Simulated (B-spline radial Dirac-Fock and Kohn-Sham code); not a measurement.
# Core and valence levels of Rn²³⁺

System: Rn²³⁺, configuration 1s2 2s2 2p6 3s2 3p6 3d10 4s2 4p6 4d10 4f14 5s2 5p1; nuclear rms radius 5.6915 fm (A = 222).

These are calculated numbers from an atomic code on a B-spline grid; the model is Dirac-Fock ΔSCF + Breit + QED. Electron correlation is not included. Energies are counted from the vacuum level.

All terms are in eV, carry their sign (relaxation lowers the binding energy) and add up to the binding energy; ⟨r⟩ is the mean radius of the orbital in the initial state.

| subshell | −ε (Koopmans) | relaxation | Gaunt | retardation | self-energy | vacuum polarisation | binding energy | ⟨r⟩ (bohr) |
| --- | --- | --- | --- | --- | --- | --- | --- | --- |
| K (1s) | 99670.2 | -85.71 | -419.67 | 39.84 | -261.13 | 59.33 | 99002.8 | 0.015 |
| L1 (2s) | 18780.3 | -46.92 | -49.36 | 3.73 | -40.86 | 8.85 | 18655.7 | 0.062 |
| L2 (2p1/2) | 18061.7 | -52.12 | -83.82 | 8.43 | -2.34 | 0.78 | 17932.6 | 0.051 |
| L3 (2p3/2) | 15305.5 | -47.37 | -54.93 | 12.57 | -3.58 | -0.28 | 15211.9 | 0.060 |
| M1 (3s) | 5106.3 | -22.17 | -9.70 | 0.73 | -9.58 | 2.04 | 5067.7 | 0.162 |
| M2 (3p1/2) | 4782.2 | -23.52 | -16.53 | 1.43 | -0.78 | 0.20 | 4743.0 | 0.153 |
| M3 (3p3/2) | 4150.3 | -20.99 | -10.49 | 2.53 | -0.93 | -0.08 | 4120.3 | 0.170 |
| M4 (3d3/2) | 3631.6 | -24.19 | -7.57 | 0.76 | 0.63 | -0.10 | 3601.1 | 0.147 |
| M5 (3d5/2) | 3500.3 | -23.32 | -5.35 | 0.82 | 0.29 | -0.09 | 3472.6 | 0.152 |
| N1 (4s) | 1674.4 | -5.56 | -2.40 | 0.21 | -2.50 | 0.53 | 1664.7 | 0.355 |
| N2 (4p1/2) | 1529.6 | -5.69 | -4.00 | 0.36 | -0.16 | 0.05 | 1520.1 | 0.355 |
| N3 (4p3/2) | 1366.9 | -4.57 | -2.41 | 0.64 | -0.20 | -0.03 | 1360.3 | 0.387 |
| N4 (4d3/2) | 1133.7 | -4.77 | -1.43 | 0.15 | 0.18 | -0.03 | 1127.8 | 0.386 |
| N5 (4d5/2) | 1102.8 | -4.42 | -0.92 | 0.17 | 0.10 | -0.03 | 1097.7 | 0.396 |
| N6 (4f5/2) | 798.0 | -4.93 | -0.18 | -0.01 | 0.14 | -0.02 | 793.0 | 0.388 |
| N7 (4f7/2) | 790.5 | -4.74 | 0.05 | -0.01 | 0.12 | -0.02 | 785.8 | 0.393 |
| O1 (5s) | 714.5 | -0.52 | -0.71 | 0.07 | -0.70 | 0.15 | 712.8 | 0.711 |
| O2,3 (5p) | 632.7 | -0.39 | -0.84 | 0.16 | -0.05 | 0.00 | 631.6 | 0.784 |

For the deepest level, K (1s), the Breit terms make up -0.384 % of the binding energy, QED -0.204 % and orbital relaxation -0.087 %.

Spin-orbit splittings: 2p 2720.7 eV, 3p 622.7 eV, 3d 128.5 eV, 4p 159.9 eV, 4d 30.08 eV, 4f 7.12 eV.

Going to the tabulated ground configuration of the next ion removes an electron from O2,3 (5p), computed at 631.6 eV. NIST lists 680 ± 30 eV as the ionisation energy of this species (theoretical), +48.37 eV from the computed value. Where a p, d or f shell is open in either ion the computed value averages over both j values and all terms, while the table refers to the lowest levels; that difference holds spin-orbit splitting (largest in heavy or highly charged ions), term energies where several electrons share open shells, and correlation, and it can reach 10 % or more.
